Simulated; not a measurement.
Reactions of `[SiH3]BO[SiH3]`.

Gas-phase electronic energies from the program, PBE0-D4/def2-TZVP geometries. CBS: MP2 limit from def2 TZ/QZ plus the TZ coupled-cluster correction, frozen cores. This one scheme is used for every species. Functionals use def2-TZVPP. For Se outer-core shells are correlated without core-valence functions, which leaves a few kJ/mol of doubt a bond. Scalar relativity is left out up to krypton. One conformer a species, not always the lowest.

```tsv
reaction	CCSD(T)/CBS(def2) (kcal/mol)
`[SiH3]BO[SiH3]` + `N[SiH3]` → `[SiH3]BN[SiH3]` + `O[SiH3]`	-1.0
`[SiH3]BO[SiH3]` + `OB(Cl)CF` → `FCB(Cl)O[SiH3]` + `OB[SiH3]`	-4.4
`[SiH3]BO[SiH3]` + `FC[SiH3]` → `FC([SiH3])B[SiH3]` + `O[SiH3]`	26.6
`[SiH3]BO[SiH3]` + CH₃SH → `CSB[SiH3]` + `O[SiH3]`	4.0
`[SiH3]BO[SiH3]` + `O[CH2][ZnH]` → `[SiH3]O[CH2][ZnH]` + `OB[SiH3]`	?
`[SiH3]BO[SiH3]` + `BO[SiH2]C` → `C[SiH2]OB[SiH3]` + `BO[SiH3]`	0.2
`[SiH3]BO[SiH3]` + `N[SiH](N)N` → `N[SiH](N)N[SiH3]` + `OB[SiH3]`	6.2
`[SiH3]BO[SiH3]` + `BF` → `FBB[SiH3]` + `O[SiH3]`	35.6
`[SiH3]BO[SiH3]` + `CCF` → `FCC[SiH3]` + `BO[SiH3]`	?
`[SiH3]BO[SiH3]` + `NB[SeH]` → `[SiH3]NB[SeH]` + `OB[SiH3]`	?
```

(1) Fill in the missing values. (An estimate is asked.)

Largest T1 diagnostic: 0.015, for `CSB[SiH3]`.

Answers

(1) The program gave: `[SiH3]BO[SiH3]` + `O[CH2][ZnH]` → `[SiH3]O[CH2][ZnH]` + `OB[SiH3]`: -3.5 kcal/mol; `[SiH3]BO[SiH3]` + `CCF` → `FCC[SiH3]` + `BO[SiH3]`: -2.8 kcal/mol; `[SiH3]BO[SiH3]` + `NB[SeH]` → `[SiH3]NB[SeH]` + `OB[SiH3]`: +9.1 kcal/mol.

Wall times of runs on species here (4 to 14 atoms): PBE0-D4/def2-TZVPP single point (24 runs), 0.3 to 4.7 s each; PBE0-D4/def2-TZVP relaxation (24 runs), 1.9 s to 2 min each; PBE0-D4/def2-TZVP vibrational analysis (19 runs), 2.1 s to 3.3 min each; CCSD(T)/def2-TZVPP single point (22 runs), 0.8 s to 17 min each. They ran on 2 to 4 threads of various AMD EPYC, Arm Neoverse and Intel Xeon processors (where recorded). Some hosts were shared, and the program was a development build.
